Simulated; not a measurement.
Values are calculated unless marked as measured or tabulated.
All-electron atom: Si I in [Ne] 3s2 3p2. Code: a radial shooting solver on a logarithmic mesh with Libxc functionals. Model: non-relativistic Kohn-Sham, BLYP, spin-polarised, spherical densities, point nucleus; open shells are filled with parallel spins first.

Normalised radial functions P(r) = r R(r), r in bohr:

```
   r/bohr * 3s up (the largest magnitude, 0.741, reaches the edge; | marks zero)
  0.01274                             |  *
  0.01856                             |   *
  0.02725                             |    *
  0.03969                             |     *
  0.05827                             |      *
  0.08487                             |     *
   0.1246                             | *
   0.1829                          *  |
   0.2664                    *        |
   0.3911                 *           |
   0.5697                     *       |
   0.8364                             |     *
    1.218                             |                   *
    1.788                             |                          *
    2.626                             |                    *
    3.824                             |         *
    5.614                             | *
    8.177                             *
```

3s up: eigenvalue -11.085 eV, 2 radial nodes at r = 0.150, 0.723 bohr, <r> = 2.16 bohr, 90 % of the charge inside 3.29 bohr.

Timing: the run behind this took 0.07 s of wall time on one thread (processor not recorded).
